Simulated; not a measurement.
Program: an electronic-structure code.

Input file:

```yaml
crystal:
  lattice:
    - [5.048742, 0.0, 0.0]
    - [0.0, 5.048742, 0.0]
    - [0.0, 0.0, 17.135561]
  atoms:
    - { symbol: H, position: [0.4277868, 0.0, 0.0583582] }
    - { symbol: H, position: [0.0722132, 0.0, 0.0583582] }
    - { symbol: H, position: [0.9277868, 0.0, 0.0583582] }
    - { symbol: H, position: [0.5722132, 0.0, 0.0583582] }
    - { symbol: H, position: [0.4277868, 0.5, 0.0583582] }
    - { symbol: H, position: [0.0722132, 0.5, 0.0583582] }
    - { symbol: H, position: [0.9277868, 0.5, 0.0583582] }
    - { symbol: H, position: [0.5722132, 0.5, 0.0583582] }
    - { symbol: C, position: [0.25, 0.0, 0.0953981] }
    - { symbol: C, position: [0.75, 0.0, 0.0953981] }
    - { symbol: C, position: [0.25, 0.5, 0.0953981] }
    - { symbol: C, position: [0.75, 0.5, 0.0953981] }
    - { symbol: C, position: [0.25, 0.25, 0.1474828] }
    - { symbol: C, position: [0.75, 0.25, 0.1474828] }
    - { symbol: C, position: [0.25, 0.75, 0.1474828] }
    - { symbol: C, position: [0.75, 0.75, 0.1474828] }
    - { symbol: C, position: [0.0004652, 0.2505082, 0.19479539] }
    - { symbol: C, position: [0.49953589, 0.25050776, 0.19479528] }
    - { symbol: C, position: [7.074e-05, 0.74984978, 0.20283506] }
    - { symbol: C, position: [0.49992959, 0.74984963, 0.20283505] }
    - { symbol: C, position: [-0.00095706, 0.01678916, 0.25104276] }
    - { symbol: C, position: [0.50095801, 0.01678882, 0.251043] }
    - { symbol: C, position: [-0.0001173, 0.48322422, 0.25099485] }
    - { symbol: C, position: [0.50011826, 0.48322363, 0.25099466] }
    - { symbol: C, position: [0.2499993, 0.0924255, 0.29706581] }
    - { symbol: C, position: [0.75000131, 0.09049526, 0.29758627] }
    - { symbol: C, position: [0.25000057, 0.41160891, 0.29721909] }
    - { symbol: C, position: [0.75000049, 0.41095164, 0.29775703] }
    - { symbol: H, position: [0.75000299, 0.00611262, 0.35677527] }
    - { symbol: H, position: [0.25000455, 0.49010126, 0.35703497] }
    - { symbol: H, position: [0.74999858, 0.49486291, 0.35719319] }
    - { symbol: Cl, position: [0.249996, -0.02979659, 0.39508706] }
basis:
  ecutwfc: 420.0
kpoints:
  mp_grid: { grid: [2, 2, 1] }
hamiltonian:
  xc: lda
  pseudopotentials: { kind: paw, paw: { folder: soft_1 } }
scf:
  occupations: { method: gaussian, width: 0.05 }
  lower_state_search: "off"
neb:
  images: 5
  f_tol: 0.05
  initial_path: idpp
  max_iterations: 72
  spring: { min: 2.0, max: 10.0 }
  constraints: [{ sites: [0, 1, 2, 3, 4, 5, 6, 7, 8, 9, 10, 11, 12, 13, 14, 15] }]
  final_atoms:
    - { symbol: H, position: [0.4277868, 0.0, 0.0583582] }
    - { symbol: H, position: [0.0722132, 0.0, 0.0583582] }
    - { symbol: H, position: [0.9277868, 0.0, 0.0583582] }
    - { symbol: H, position: [0.5722132, 0.0, 0.0583582] }
    - { symbol: H, position: [0.4277868, 0.5, 0.0583582] }
    - { symbol: H, position: [0.0722132, 0.5, 0.0583582] }
    - { symbol: H, position: [0.9277868, 0.5, 0.0583582] }
    - { symbol: H, position: [0.5722132, 0.5, 0.0583582] }
    - { symbol: C, position: [0.25, 0.0, 0.0953981] }
    - { symbol: C, position: [0.75, 0.0, 0.0953981] }
    - { symbol: C, position: [0.25, 0.5, 0.0953981] }
    - { symbol: C, position: [0.75, 0.5, 0.0953981] }
    - { symbol: C, position: [0.25, 0.25, 0.1474828] }
    - { symbol: C, position: [0.75, 0.25, 0.1474828] }
    - { symbol: C, position: [0.25, 0.75, 0.1474828] }
    - { symbol: C, position: [0.75, 0.75, 0.1474828] }
    - { symbol: C, position: [-0.00046407, 0.25050776, 0.19479528] }
    - { symbol: C, position: [0.50046524, 0.2505082, 0.19479539] }
    - { symbol: C, position: [-7.037e-05, 0.74984963, 0.20283505] }
    - { symbol: C, position: [0.50007078, 0.74984978, 0.20283506] }
    - { symbol: C, position: [0.00095805, 0.01678882, 0.251043] }
    - { symbol: C, position: [0.49904298, 0.01678916, 0.25104276] }
    - { symbol: C, position: [0.0001183, 0.48322363, 0.25099466] }
    - { symbol: C, position: [0.49988274, 0.48322422, 0.25099485] }
    - { symbol: C, position: [0.25000135, 0.09049526, 0.29758627] }
    - { symbol: C, position: [0.74999934, 0.0924255, 0.29706581] }
    - { symbol: C, position: [0.25000053, 0.41095164, 0.29775703] }
    - { symbol: C, position: [0.75000061, 0.41160891, 0.29721909] }
    - { symbol: H, position: [0.75000459, 0.49010126, 0.35703497] }
    - { symbol: H, position: [0.24999862, 0.49486291, 0.35719319] }
    - { symbol: H, position: [0.75000459, 0.49010126, 0.35703497] }
    - { symbol: Cl, position: [0.74999604, -0.02979659, 0.39508706] }
  order_check: true
```

Run as:

```bash
$ dft run input.yaml --threads 1 --pin off --max-ram 3072MiB --backend cpu --events-out ev --progress --plain --runs-dir out
```

Q: What happens?

A: The program refused the input.

```
Error: invalid value for `neb.final_atoms`: atoms 28 and 30 coincide, 0.00e0 Å apart — within crystal.symmetry.tolerance (1e-5 of a cell vector) on every axis, the bar that crystal.atoms meet: set the two apart
```
